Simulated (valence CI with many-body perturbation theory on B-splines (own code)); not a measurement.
**Level structure of Ts XIV**

Calculated by configuration interaction combined with many-body perturbation theory (CI+MBPT): four valence electrons over a frozen Dirac-Fock core [Rn] 5f14, a basis of 7 s, 7 p, 8 d, 6 f, 4 g, 1 h functions for each j, with the one-electron correlation potential Σ1, the two-electron term Σ2, the three-electron term Σ3, Breit, model QED; selected CI, second order for the rest, scaled by the run's own slope (own B-spline code, finite nucleus).

No measured levels were compared; by estimate terms of the open shell hold to 2 to 4 % of their energy, and close levels can change places. Excitations out of the core, of the other parity, are not computed and may begin above about 48.7 eV (a cautious bound); beyond it only levels of the ground parity were kept, without lifetimes. The start configuration was taken from a lighter ion of the sequence.

Levels 46 to 82 of 82, with energies above the lowest level, (6d3/2^4) J=0. "Leading %" is the weight of the configuration and term that name the level; weights of strongly mixed levels are sums over their largest components and can fall short. In the jj column 3d3/2^4 stands for four electrons in 3d with j = 3/2. Lifetimes count E1, E2, E3, M1 and M2 decay at the calculated energies, and are blank where another channel may lead or the interval is too uncertain; long ones can be off by a factor of two.

```
No.  Configuration  Term  J  E (cm⁻¹)  Leading %      g  Lifetime               Leading jj
 46          6d³7s    ³P  0    335580         97          9.62 μs  6d3/2^2 6d5/2 7s (96 %)
 47          6d³7s    ⁵P  3    346850         45  1.428   9.61 μs  6d3/2^2 6d5/2 7s (88 %)
 48          6d³7s    ³F  2    359150         33  1.053   8.01 μs  6d3/2^2 6d5/2 7s (94 %)
 49          6d³7s    ⁵F  4    377520         56  1.223   9.78 μs  6d3/2 6d5/2^2 7s (92 %)
 50          6d³7s    ⁵F  5    381700         50  1.222   10.4 μs  6d3/2 6d5/2^2 7s (94 %)
 51          6d³7s    ³F  3    386290         34  1.139   8.41 μs  6d3/2 6d5/2^2 7s (93 %)
 52          6d³7s    ³P  1    389840         41  1.633   9.39 μs  6d3/2 6d5/2^2 7s (96 %)
 53          6d³7s    ³D  2    390310         34  1.326   8.58 μs  6d3/2 6d5/2^2 7s (97 %)
 54          6d³7s    ³F  3    394630         41  1.250            6d3/2 6d5/2^2 7s (93 %)
 55          6d³7s    ³H  6    394940         99  1.166            6d3/2 6d5/2^2 7s (99 %)
 56          6d³7s    ³F  4    395600         46  1.056            6d3/2 6d5/2^2 7s (99 %)
 57          6d³7s    ³P  1    400480         52  1.034            6d3/2 6d5/2^2 7s (94 %)
 58          6d³7s    ³P  0    403750         97                   6d3/2 6d5/2^2 7s (96 %)
 59          6d³7s    ³D  3    404910         49  1.222            6d3/2 6d5/2^2 7s (97 %)
 60          6d³7s    ¹H  5    405220         66  1.020            6d3/2 6d5/2^2 7s (97 %)
 61          6d³7s    ³P  2    406700         38  1.206            6d3/2 6d5/2^2 7s (93 %)
 62          6d³7s    ³F  4    406820         75  1.193            6d3/2 6d5/2^2 7s (98 %)
 63          6d³7s    ³F  2    413020         37  0.980            6d3/2 6d5/2^2 7s (95 %)
 64          6d³7s    ¹F  3    415700         67  1.028            6d3/2 6d5/2^2 7s (93 %)
 65          6d³7s    ³D  1    429310         79  0.613            6d3/2 6d5/2^2 7s (97 %)
 66          6d³7s    ³D  2    431360         43  1.192            6d3/2 6d5/2^2 7s (89 %)
 67          6d³7s    ³G  5    450790         53  1.226                  6d5/2^3 7s (95 %)
 68          6d³7s    ³F  4    464530         40  1.103                  6d5/2^3 7s (97 %)
 69          6d³7s    ³P  2    470610         33  1.281                  6d5/2^3 7s (89 %)
 70          6d³7s    ³D  1    474570         36  0.966                  6d5/2^3 7s (95 %)
 71          6d³7s    ³D  3    480340         59  1.284                  6d5/2^3 7s (94 %)
 72          6d³7s    ¹D  2    489150         44  1.058                  6d5/2^3 7s (93 %)
 73         6d²7s²    ³F  2    522130         73  0.763                6d3/2^2 7s^2 (96 %)
 74         6d²7s²    ³P  0    547610         71                       6d3/2^2 7s^2 (96 %)
 75         6d²7s²    ³F  3    586030         98  1.082            6d3/2 6d5/2 7s^2 (98 %)
 76         6d²7s²    ³P  2    598540         48  1.183            6d3/2 6d5/2 7s^2 (97 %)
 77         6d²7s²    ¹G  4    601990         66  1.081            6d3/2 6d5/2 7s^2 (96 %)
 78         6d²7s²    ³P  1    602570         98  1.500            6d3/2 6d5/2 7s^2 (98 %)
 79         6d²7s²    ³F  4    660210         66  1.168                6d5/2^2 7s^2 (96 %)
 80         6d²7s²    ³P  2    669720         46  1.218                6d5/2^2 7s^2 (98 %)
 81         6d²7s²    ¹S  0    697110         71                       6d5/2^2 7s^2 (96 %)
 82          5g6d³    ³I  5    709660         36  0.826               5g7/2 6d3/2^3 (95 %)
```

Timing: the calculation behind this took 6.6 min of wall time on one thread of Intel Xeon at 2.3 GHz. The host was shared with other jobs.
